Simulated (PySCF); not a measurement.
Changes within a family of molecules, several properties at once.

PySCF, wB97X-D/def2-SVPD, density fitting, gas phase; each molecule at its own PBE0-D3(BJ)/def2-SVP geometry, one conformer. Singlet excitations by full TDDFT with frozen cores and triplets by Tamm–Dancoff TDDFT. 

Reference: `C[Si](C)(C)C`, with HOMO energy -10.21 eV, LUMO energy 2.11 eV, lowest singlet excitation 8.26 eV, lowest triplet excitation 8.11 eV, mean polarisability 76.4 au and dipole moment 0.01 D.

Changes against it:

```tsv
molecule	change	Δ HOMO energy (eV)	Δ LUMO energy (eV)	Δ lowest singlet excitation (eV)	Δ lowest triplet excitation (eV)	Δ mean polarisability (au)	Δ dipole moment (D)
C=C[Si](C=C)(C=C)C=C	ligand (all four): Me to vinyl	+0.76	-1.31	-2.22	-3.87	+45.7	+0.05
S=C=N[Si](N=C=S)(N=C=S)N=C=S	ligand (all four): Me to NCS	+0.50	-2.32	-3.48	-3.72	+126.4	+0.01
CCO[Si](OCC)(OCC)OCC	ligand (all four): Me to OEt	+0.32	+0.06	-0.22	-0.18	+59.4	+0.13
CC[Si](CC)(CC)CC	ligand (all four): Me to Et	+0.69	+0.12	-0.49	-0.46	+46.0	0.00
```

Rows whose labels were lost:

| row | Δ HOMO energy (eV) | Δ LUMO energy (eV) | Δ lowest singlet excitation (eV) | Δ lowest triplet excitation (eV) | Δ mean polarisability (au) | Δ dipole moment (D) |
| --- | --- | --- | --- | --- | --- | --- |
| P | -2.37 | -1.09 | +0.36 | -0.07 | +5.8 | +0.02 |
| Q | +0.63 | -0.84 | -1.63 | -2.00 | +92.8 | +0.03 |

Task: Which row belongs to which of `FC(F)(F)[Si](C(F)(F)F)(C(F)(F)F)C(F)(F)F` (ligand (all four): Me to CF3) and `[GeH3][Si]([GeH3])([GeH3])[GeH3]` (ligand (all four): Me to GeH3)?

Result: P = `FC(F)(F)[Si](C(F)(F)F)(C(F)(F)F)C(F)(F)F` and Q = `[GeH3][Si]([GeH3])([GeH3])[GeH3]`. P and Q are told apart most clearly by the mean polarisability (+5.8 against +92.8 au).

Task: Which row has the smallest HOMO–LUMO gap and which the largest, and does the HOMO or the LUMO shift more there?

Result: Smallest, counted from the reference: `S=C=N[Si](N=C=S)(N=C=S)N=C=S`, -2.82 eV (HOMO +0.50, LUMO -2.32), the larger shift being that of the LUMO. Largest: P, +1.28 eV (HOMO -2.37, LUMO -1.09), the larger shift being that of the HOMO.

Time and hardware: 7 timed runs behind this (TDDFT wB97X-D/def2-SVPD; inputs of 13 to 33 atoms) needed 33 s to 5.9 min of wall time each (median 61 s), on 1 to 2 threads of various AMD EPYC, Arm Neoverse and Intel Xeon processors. The hosts were shared, so the times are rough.
